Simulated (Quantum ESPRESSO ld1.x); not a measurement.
The numbers below are computed, except where a source is named.
F2.5+, configuration [He] 2s2 2p(up 2, down 0.5) (fractional occupations, a model configuration). Code: ld1.x of Quantum ESPRESSO 7.5. Model: scalar-relativistic Kohn-Sham, LDA (Slater exchange, Perdew-Wang correlation), spin-polarised, spherical densities, point nucleus.

Radial electron density D(r) = 4 pi r^2 rho(r):

| r (bohr) | D(r) (e/bohr) | spin D(r) |
|---|---|---|
| 0.007557 | 0.2856 | -0.0000674 |
| 0.009231 | 0.4130 | -0.0000949 |
| 0.01127 | 0.5935 | -0.000131 |
| 0.01388 | 0.8577 | -0.000176 |
| 0.01695 | 1.210 | -0.000222 |
| 0.02071 | 1.686 | -0.000251 |
| 0.02529 | 2.314 | -0.000217 |
| 0.03114 | 3.156 | -0.00000711 |
| 0.03804 | 4.159 | 0.000589 |
| 0.04646 | 5.334 | 0.00202 |
| 0.05674 | 6.620 | 0.00515 |
| 0.06931 | 7.896 | 0.0116 |
| 0.08533 | 9.011 | 0.0250 |
| 0.1042 | 9.640 | 0.0493 |
| 0.1273 | 9.619 | 0.0928 |
| 0.1555 | 8.849 | 0.167 |
| 0.1914 | 7.380 | 0.292 |
| 0.2338 | 5.710 | 0.473 |
| 0.2856 | 4.325 | 0.720 |
| 0.3488 | 3.670 | 1.02 |
| 0.4295 | 3.865 | 1.35 |
| 0.5245 | 4.532 | 1.60 |
| 0.6407 | 5.041 | 1.68 |
| 0.7825 | 4.878 | 1.54 |
| 0.9635 | 3.897 | 1.18 |
| 1.177 | 2.543 | 0.754 |
| 1.437 | 1.308 | 0.385 |
| 1.756 | 0.5095 | 0.151 |
| 2.161 | 0.1350 | 0.0407 |
| 2.64 | 0.02535 | 0.00780 |
| 3.224 | 0.003003 | 0.000940 |

D(r) has 2 maxima, at r = 0.115, 0.683 bohr, and minima at 0.366 bohr, inside which lie 2.19 electrons.

The run behind this needed 0.79 s of wall time on one thread (processor not recorded).
